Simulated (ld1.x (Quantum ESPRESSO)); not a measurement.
# osmium: RRKJ pseudisation with PBE, scalar-relativistic reference atom.

ld1.x (Quantum ESPRESSO) 7.5 was run on this input:

```
&input
   title='Os', zed=76., rel=1, dft='PBE', iswitch=3,
   config='[Xe] 4f14 5d6 6s2 6p0',
   nld=3, rlderiv=1.90, eminld=-9.0, emaxld=5.0, deld=0.04
 /
 &inputp
   pseudotype=2, tm=.false., lloc=1,
   nlcc=.true.,
   file_pseudopw='Os.UPF', file_wfcaegen='ae.wfc', file_wfcncgen='nc.wfc', file_beta='beta', file_chi='chi'
 /
3
5S  1  0   2.00   0.00  0.95  0.95  0.0
5D  3  2   6.00   0.00  1.75  1.75  0.0
5P  2  1   6.00   0.00  1.45  1.45  0.0
 &test
   configts(1)='5s2 5p6 5d6 6s2 6p0'
 /
```

Command:

```bash
ld1.x < Os.in > Os.out
```

The program printed (shortened: banner, matrices, multipoles, cross overlaps and the repeated all-electron block are left out):

```
[... start of the log left out ...]
     s(3P/3P) =  1.000000  <r> =   0.1945  <r2> =    0.0439  r(max) =   0.1772
     s(4S/4S) =  1.000000  <r> =   0.4318  <r2> =    0.2104  r(max) =   0.4042
     s(4P/4P) =  1.000000  <r> =   0.4594  <r2> =    0.2400  r(max) =   0.4250
     s(3D/3D) =  1.000000  <r> =   0.1762  <r2> =    0.0364  r(max) =   0.1450
     s(5S/5S) =  1.000000  <r> =   1.0059  <r2> =    1.1360  r(max) =   0.9110
     s(5P/5P) =  1.000000  <r> =   1.1696  <r2> =    1.5498  r(max) =   1.0323
     s(4D/4D) =  1.000000  <r> =   0.4890  <r2> =    0.2767  r(max) =   0.4357
     s(4F/4F) =  1.000000  <r> =   0.5565  <r2> =    0.3822  r(max) =   0.4042
     s(5D/5D) =  1.000000  <r> =   1.8168  <r2> =    3.9997  r(max) =   1.3590
     s(6S/6S) =  1.000000  <r> =   2.9803  <r2> =   10.1824  r(max) =   2.4763
     s(6P/6P) =  1.000000  <r> =   4.6965  <r2> =   26.2011  r(max) =   3.5582

     ------------------------ End of All-electron run ------------------------

     --------------------- Generating NC pseudopotential ---------------------

      Generating local pot.: lloc=1, matching radius rcloc =   1.4500

      Computing core charge for nlcc:

       r > 0.80 : true rho core
       r < 0.80 : rho core = a sin(br)/r    a=  42.41  b=   3.31

      Integrated core pseudo-charge :  15.82
     Message from routine compute phi:
     negative determinant

      ld=  -0.243100 f2ae -8.192540 faenor  0.444692
           0        1276        1275   98.915570170811250

 %%%%%%%%%%%%%%%%%%%%%%%%%%%%%%%%%%%%%%%%%%%%%%%%%%%%%%%%%%%%%%%%%%%%%%%%%%%%%%
     Error in routine compute_chi (1):
     n is too large
 %%%%%%%%%%%%%%%%%%%%%%%%%%%%%%%%%%%%%%%%%%%%%%%%%%%%%%%%%%%%%%%%%%%%%%%%%%%%%%

     stopping ...
```

The run stopped because the Bessel-function wave could not be built (negative determinant in compute_phi), and the routine for χ then failed on it.

The run took about 0.16 s on one core of a shared server CPU.
